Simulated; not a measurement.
Input (SVWN5/def2-TZVPD):

Input:
```yaml
crystal:
  periodic: [false, false, false]
  atoms:
    - {symbol: Sr, position_ang: [-0.08053828, -0.54825205, -0.21537451]}
    - {symbol: Cl, position_ang: [1.80220743, 1.00554733, -1.39944353]}
    - {symbol: Cl, position_ang: [-1.62218068, 0.21995724, 1.88086892]}
basis:
  gaussian:
    orbitals: def2-TZVPD
hamiltonian:
  xc: {name: SVWN5}
total_charge: -1
magnetization: {spin_polarized: true, initial_magnetization: 1}
output: {forces: true}
```

End of the output:

```
873 factors; their error is unknown
mean field: 0.42 GiB planned
mean field evaluation 1: about -25804.0291 eV, gradient 8.9e0 eV
mean field evaluation 2: about -25803.7147 eV, gradient 1.1e1 eV
mean field evaluation 4: about -25804.2599 eV, gradient 2.5e-1 eV
mean field evaluation 8: about -25804.2524 eV, gradient 3.0e-2 eV
mean field evaluation 16: about -25803.0053 eV, gradient 1.3e0 eV
mean field -25804.25241814 eV, -948.2887856161 hartree, gradient 1.8e-5 eV, S^2 0.750376; 0 other end points of the search recorded, 0 dependent functions left out
the calculation of the forces begins
reference -25804.25245558 eV, -948.2887869920 hartree; 23, 22 occupied and 102, 103 virtual orbitals, 873 factors
Total energy: -25804.25245558 eV, -948.2887869920 hartree
Atom 0 at    -0.080538    -0.548252    -0.215375 Å, force     0.048918     0.333002     0.130816 eV/Å
Atom 1 at     1.802207     1.005547    -1.399444 Å, force    -0.237766    -0.215436     0.138925 eV/Å
Atom 2 at    -1.622181     0.219957     1.880869 Å, force     0.188848    -0.117566    -0.269741 eV/Å
Dipole moment:    -0.016467    -0.112094    -0.044035 e Å
```
